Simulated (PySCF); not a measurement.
Vertical ionisation of several complexes

Computed with PySCF 2.14.0, PBE0, def2-SVP on the ligands and scalar-relativistic core potentials on the metal (def2; Stuttgart 1997 for actinides; CRENBL for Ra), no spin-orbit coupling, vacuum. One electron is taken off at the relaxed geometry; the lower of the one or two spin states computed is given. Charges are Mulliken's.

The compounds:

```csv
compound,state,point group,M–first ligand (Å)
PbBr4,singlet,Td,2.562
PbCl2,singlet,C2v,2.483
NoF2,singlet,C2v,2.050
WH4(PH3),triplet,C3v,1.724
TaO2(H2O)3,doublet,D3h,1.843
La(SH)3(H2O),singlet,C1,2.747
```

**Question.** Order them by vertical ionisation energy, lowest first.
A. WH4(PH3)
B. PbCl2
C. La(SH)3(H2O)
D. NoF2
E. PbBr4
F. TaO2(H2O)3

**Answer.** F (5.43 eV), A (8.43 eV), C (8.62 eV), D (9.82 eV), B (10.15 eV), E (10.59 eV).

**Question.** What are the other results?

**Answer.** 
```json
{"compound": "PbBr4", "ionisation energy (eV)": "10.59", "−ε(HOMO) (eV)": "8.85", "state after": "doublet", "change of charge on M (e)": "0.01", "spin on M after (e)": "-0.07"}
{"compound": "PbCl2", "ionisation energy (eV)": "10.15", "−ε(HOMO) (eV)": "7.99", "state after": "doublet", "change of charge on M (e)": "0.34", "spin on M after (e)": "0.09"}
{"compound": "NoF2", "ionisation energy (eV)": "9.82", "−ε(HOMO) (eV)": "6.48", "state after": "doublet", "change of charge on M (e)": "0.69", "spin on M after (e)": "0.73"}
{"compound": "WH4(PH3)", "ionisation energy (eV)": "8.43", "−ε(HOMO) (eV)": "6.48", "state after": "doublet", "change of charge on M (e)": "0.38", "spin on M after (e)": "1.16"}
{"compound": "TaO2(H2O)3", "ionisation energy (eV)": "5.43", "−ε(HOMO) (eV)": "3.39", "state after": "singlet", "change of charge on M (e)": "0.60", "spin on M after (e)": "0.00"}
{"compound": "La(SH)3(H2O)", "ionisation energy (eV)": "8.62", "−ε(HOMO) (eV)": "6.92", "state after": "doublet", "change of charge on M (e)": "0.19", "spin on M after (e)": "-0.09"}
```

One start shape was tried for each compound. Distances are means of the shortest metal–ligand contacts. Open shells may have lower solutions than those found. Not shown here to be minima: TaO2(H2O)3, La(SH)3(H2O). Where the spin on M lies well between 0 and 1 the hole is shared, which such functionals overdo.

Run times: 18 timed runs behind this (inputs of 3 to 12 atoms) took 0.8 s to 6.5 min of wall time each (median 24 s), on 2 to 4 threads of various AMD EPYC, Arm Neoverse and Intel Xeon processors. The hosts were shared, so the times are rough.
